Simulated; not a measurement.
Neutral arsenic, 33 electrons, occupied as [Ar] 3d9.75 4s2 4p3.25 (fractional occupations, a model configuration). All-electron calculation, scalar-relativistic Kohn-Sham, PBE, spin-polarised, spherical densities, finite nucleus; open shells are filled with parallel spins first; Fermi nuclear charge, rms radius 4.0968 fm. Program: a radial shooting solver on a logarithmic mesh with Libxc functionals.

Radial electron density D(r) = 4 pi r^2 rho(r):

| r (bohr) | D(r) (e/bohr) | spin D(r) |
|---|---|---|
| 0.002004 | 1.303 | -0.0000350 |
| 0.002315 | 1.688 | -0.0000451 |
| 0.002652 | 2.150 | -0.0000570 |
| 0.003039 | 2.729 | -0.0000715 |
| 0.003481 | 3.451 | -0.0000892 |
| 0.00402 | 4.404 | -0.000112 |
| 0.004606 | 5.517 | -0.000136 |
| 0.005277 | 6.872 | -0.000164 |
| 0.006046 | 8.505 | -0.000193 |
| 0.006982 | 10.57 | -0.000222 |
| 0.007999 | 12.88 | -0.000243 |
| 0.009165 | 15.53 | -0.000247 |
| 0.0105 | 18.52 | -0.000219 |
| 0.01213 | 22.01 | -0.000127 |
| 0.01389 | 25.53 | 0.0000613 |
| 0.01592 | 29.12 | 0.000407 |
| 0.01824 | 32.61 | 0.000999 |
| 0.02106 | 35.94 | 0.00203 |
| 0.02413 | 38.45 | 0.00357 |
| 0.02764 | 40.10 | 0.00589 |
| 0.03167 | 40.70 | 0.00928 |
| 0.03628 | 40.20 | 0.0141 |
| 0.0419 | 38.61 | 0.0210 |
| 0.04801 | 36.52 | 0.0296 |
| 0.055 | 34.47 | 0.0403 |
| 0.06301 | 33.18 | 0.0528 |
| 0.07277 | 33.36 | 0.0671 |
| 0.08338 | 35.32 | 0.0800 |
| 0.09552 | 38.81 | 0.0902 |
| 0.1094 | 42.95 | 0.0957 |
| 0.1264 | 46.56 | 0.0951 |
| 0.1448 | 47.75 | 0.0898 |
| 0.1659 | 45.88 | 0.0854 |
| 0.1901 | 41.09 | 0.0913 |
| 0.2195 | 34.29 | 0.123 |
| 0.2515 | 28.39 | 0.186 |
| 0.2881 | 24.94 | 0.284 |
| 0.3301 | 24.71 | 0.402 |
| 0.3812 | 27.10 | 0.515 |
| 0.4368 | 29.78 | 0.572 |
| 0.5004 | 30.75 | 0.553 |
| 0.5733 | 28.90 | 0.461 |
| 0.6568 | 24.47 | 0.331 |
| 0.7585 | 18.38 | 0.220 |
| 0.869 | 12.84 | 0.202 |
| 0.9956 | 8.541 | 0.301 |
| 1.141 | 5.783 | 0.511 |
| 1.317 | 4.252 | 0.806 |
| 1.509 | 3.588 | 1.08 |
| 1.729 | 3.200 | 1.28 |
| 1.981 | 2.800 | 1.33 |
| 2.288 | 2.262 | 1.22 |
| 2.621 | 1.689 | 1.00 |
| 3.003 | 1.144 | 0.729 |
| 3.44 | 0.6996 | 0.471 |
| 3.973 | 0.3710 | 0.261 |
| 4.552 | 0.1829 | 0.132 |
| 5.215 | 0.08054 | 0.0588 |
| 5.975 | 0.03115 | 0.0225 |
| 6.901 | 0.009620 | 0.00669 |
| 7.906 | 0.002635 | 0.00170 |
| 9.058 | 0.0005909 | 0.000334 |

D(r) has 3 maxima, at r = 0.0319, 0.144, 0.492 bohr, and minima at 0.0666, 0.312 bohr, inside which lie 2.07, 11.00 electrons.

Timing: the run behind this took 0.26 s of wall time on one thread (processor not recorded).
